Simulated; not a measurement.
Question: The mean radii <r> (bohr) of the occupied orbitals of an atom or ion are listed with their occupations. All-electron calculation, Dirac Kohn-Sham, exchange-only LDA, spin-unpolarised, spherical densities, finite nucleus; Fermi nuclear charge, rms radius of each element as measured or else 0.836 A^(1/3) + 0.57 fm. Program: a radial shooting solver on a logarithmic mesh with Libxc functionals.

| orbital | occ. | <r> |
|---|---|---|
| 1s1/2 | 2 | 0.009494 |
| 2s1/2 | 2 | 0.03889 |
| 2p1/2 | 2 | 0.02993 |
| 2p3/2 | 4 | 0.04370 |
| 3s1/2 | 2 | 0.1034 |
| 3p1/2 | 2 | 0.09527 |
| 3p3/2 | 4 | 0.1198 |
| 3d3/2 | 4 | 0.1020 |
| 3d5/2 | 6 | 0.1086 |
| 4s1/2 | 2 | 0.2220 |
| 4p1/2 | 2 | 0.2170 |
| 4p3/2 | 4 | 0.2617 |
| 4d3/2 | 4 | 0.2528 |
| 4d5/2 | 6 | 0.2645 |
| 4f5/2 | 6 | 0.2435 |
| 4f7/2 | 8 | 0.2489 |
| 5s1/2 | 2 | 0.4377 |
| 5p1/2 | 2 | 0.4434 |
| 5p3/2 | 4 | 0.5304 |
| 5d3/2 | 4 | 0.5584 |
| 5d5/2 | 6 | 0.5840 |
| 6s1/2 | 2 | 0.8862 |
| 6p1/2 | 2 | 0.9396 |
| 5f5/2 | 6 | 0.6671 |
| 5f7/2 | 8 | 0.6830 |
| 6p3/2 | 4 | 1.167 |
| 6d3/2 | 4 | 1.490 |
| 7s1/2 | 2 | 2.190 |
| 6d5/2 | 6 | 1.608 |
| 7p1/2 | 0.666667 | 2.737 |
| 7p3/2 | 1.33333 | 4.134 |

Name the element and its charge. Open shells, if any, are shared by 2j + 1.

Answer: Z = 114, flerovium, charge 0: Fl in [Rn] 5f14 6d10 7s2 7p2. The 1s radius gives Z: for a bare nucleus <r> = (2 gamma + 1)/(2Z) with gamma = sqrt(1 - (Z/c)^2), 0.009254 bohr for Z = 114, and screening makes it slightly larger (0.009494 here). The occupations add up to 114, and the charge is Z minus that.

Time and hardware: the run behind this needed 0.31 s of wall time on one thread (processor not recorded).
